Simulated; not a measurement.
Isoelectronic series with 48 electrons, each ion in its NIST ground configuration. All-electron calculation, Dirac Kohn-Sham, PBEsol, spin-unpolarised, spherical densities, finite nucleus; open shells fill j = l - 1/2 first; Fermi nuclear charge, rms radius of each element as measured or else 0.836 A^(1/3) + 0.57 fm. Program: a radial shooting solver on a logarithmic mesh with Libxc functionals. Total energies (hartree) and mean radii <r> (bohr) (* marks an orbital that is empty in some or all of the ions):

ion,configuration,E (hartree),4f7/2*,4f5/2,4d5/2,4d3/2
Hf24+,[Kr] 4d10 4f2,-14846.9888,0.4727,0.4695,0.4827,0.4751
W26+,[Kr] 4d10 4f2,-15855.7997,0.4462,0.4430,0.4603,0.4527
Os28+,[Kr] 4d10 4f2,-16904.2793,0.4229,0.4197,0.4400,0.4324
Pt30+,[Kr] 4d10 4f2,-17993.3774,0.4021,0.3989,0.4215,0.4139
Hg32+,[Kr] 4d10 4f2,-19124.0065,0.3835,0.3802,0.4045,0.3968
Pb34+,[Kr] 4d10 4f2,-20297.2401,0.3666,0.3633,0.3888,0.3811
Po36+,[Kr] 4d10 4f2,-21514.1623,0.3513,0.3480,0.3743,0.3666
Rn38+,[Kr] 4d10 4f2,-22775.8698,0.3373,0.3339,0.3609,0.3531
Ra40+,[Kr] 4d10 4f2,-24084.1002,0.3244,0.3210,0.3484,0.3405
Th42+,[Kr] 4d10 4f2,-25439.9864,0.3125,0.3091,0.3367,0.3288
U44+,[Kr] 4d10 4f2,-26845.1632,0.3015,0.2980,0.3258,0.3178
Pu46+,[Kr] 4d10 4f2,-28301.5756,0.2913,0.2878,0.3156,0.3075
Cm48+,[Kr] 4d10 4f2,-29811.7755,0.2818,0.2782,0.3060,0.2978
Cf50+,[Kr] 4d10 4f2,-31376.5711,0.2729,0.2693,0.2969,0.2887
Fm52+,[Kr] 4d10 4f2,-32998.7471,0.2646,0.2609,0.2884,0.2801
No54+,[Kr] 4d10 4f2,-34681.2794,0.2568,0.2531,0.2803,0.2719

Cost: 16 timed runs behind this took 0.15 to 0.16 s of wall time each (median 0.15 s), on one thread (processor not recorded).
